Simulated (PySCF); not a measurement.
# Telling isomers of C$_{5}$H$_{4}$N$_{4}$ apart by NMR

Relativity neglected, one conformer, averaged over atoms made equivalent by symmetry, fast rotation or ring inversion, no solvent model. PBE0/pcSseg-1 with gauge-including orbitals; GFN2-xTB geometry; couplings computed with B3LYP/pcJ-1 (spin–dipole term left out of most H,H and C,H couplings); PySCF.

Scale: ¹H, ¹³C against TMS (reference shieldings calculated alike). Multiplet labels drop J under 1 Hz and among equivalent protons, and merge close values. Unscaled 3J(H,H) run several per cent high. Where no couplings were computed, multiplicities follow the n + 1 count of equivalent neighbours, and m marks all less simple cases (inequivalent or close neighbours, rings, F or P nearby). Shifts are as computed. Against solution values, carbons near 30 ppm lie about +3 ppm off and those near 130 ppm about +5 ppm. Of 1211 compounds with measured shifts, 218 miss one by over three times the rms of a fit or turn the order of signals round; such compounds aren't used in these exercises. OH and NH positions are gas-phase values without hydrogen bonding to other molecules.

(1) Tabulate the signals of `C=Cc1n[nH]nc1C#N`, `Cc1cnnnc1C#N`, `Cc1nncc(C#N)n1`, `Cc1nnncc1C#N`, `C=Cn1ncc(C#N)n1`, `Cc1cc(C#N)nnn1` and their relative energies.

(2) What is the quickest way to tell Cc1nncc(C#N)n1 from C=Cn1ncc(C#N)n1?

(3) What is the quickest way to tell Cc1nnncc1C#N from C=Cn1ncc(C#N)n1?

(4) What is the quickest way to tell C=Cc1n[nH]nc1C#N from C=Cn1ncc(C#N)n1?

## Answers

(1) 
```tsv
SMILES	carbon types	δC	δH	E rel. (kcal/mol)
C=Cc1n[nH]nc1C#N	3×C 1×CH 1×CH2	156.1, 132.4, 131.1, 123.1, 119.1	10.91 (br s, 1H), 7.41 (m, 1H), 7.21 (m, 1H), 6.24 (m, 1H)	0.3
Cc1cnnnc1C#N	3×C 1×CH 1×CH3	154.0, 143.5, 141.1, 120.0, 18.2	9.35 (s, 1H), 2.61 (s, 3H)	18.2
Cc1nncc(C#N)n1	3×C 1×CH 1×CH3	173.1, 156.4, 139.2, 120.5, 26.8	9.69 (s, 1H), 3.28 (s, 3H)	0.0
Cc1nnncc1C#N	3×C 1×CH 1×CH3	163.3, 152.2, 119.6, 110.3, 24.7	9.10 (s, 1H), 3.15 (s, 3H)	15.1
C=Cn1ncc(C#N)n1	2×C 2×CH 1×CH2	147.4, 139.0, 127.7, 116.9, 115.4	8.07 (s, 1H), 7.52 (m, 1H), 6.78 (m, 1H), 5.65 (m, 1H)	3.9
Cc1cc(C#N)nnn1	3×C 1×CH 1×CH3	163.0, 140.9, 129.0, 121.3, 24.6	7.52 (s, 1H), 3.04 (s, 3H)	17.7
```

Energies are electronic energies at PBE0/pcSseg-1 on these geometries, without zero-point or thermal terms, each for the one conformer computed, which needn't be the lowest.

(2) Both give the same number of carbon signals, but DEPT or the intensities differ. The first has a methyl carbon on an aromatic ring (CH3) at 26.8 ppm, the second a terminal =CH2 carbon at 115.4 ppm. Their most deshielded carbons lie at 173.1 and 147.4 ppm. In the proton spectra the most deshielded non-exchanging signals are 9.69 (s, 1H) and 8.07 (s, 1H).

(3) Both give the same number of carbon signals, but DEPT or the intensities differ. The first has a methyl carbon on an aromatic ring (CH3) at 24.7 ppm, the second a terminal =CH2 carbon at 115.4 ppm. Their most deshielded carbons lie at 163.3 and 147.4 ppm. In the proton spectra the most deshielded non-exchanging signals are 9.10 (s, 1H) and 8.07 (s, 1H).

(4) Both give the same number of carbon signals, but DEPT or the intensities differ. The first has a substituted aromatic carbon next to a ring nitrogen (C) at 156.1 ppm, the second a terminal =CH2 carbon at 115.4 ppm. Their most deshielded carbons lie at 156.1 and 147.4 ppm. In the proton spectra the most deshielded non-exchanging signals are 7.41 (m, 1H) and 8.07 (s, 1H).

Wall times with 13 atoms in the input: PBE0/pcSseg-1 NMR shielding (6 runs), 18 to 64 s each; B3LYP/pcJ-1 indirect spin-spin coupling (2 runs), 41 to 57 s each. They ran on one thread of various Arm Neoverse and Intel Xeon processors (where recorded). Each time covers all that its run computed. Some hosts were shared, so the times are rough.
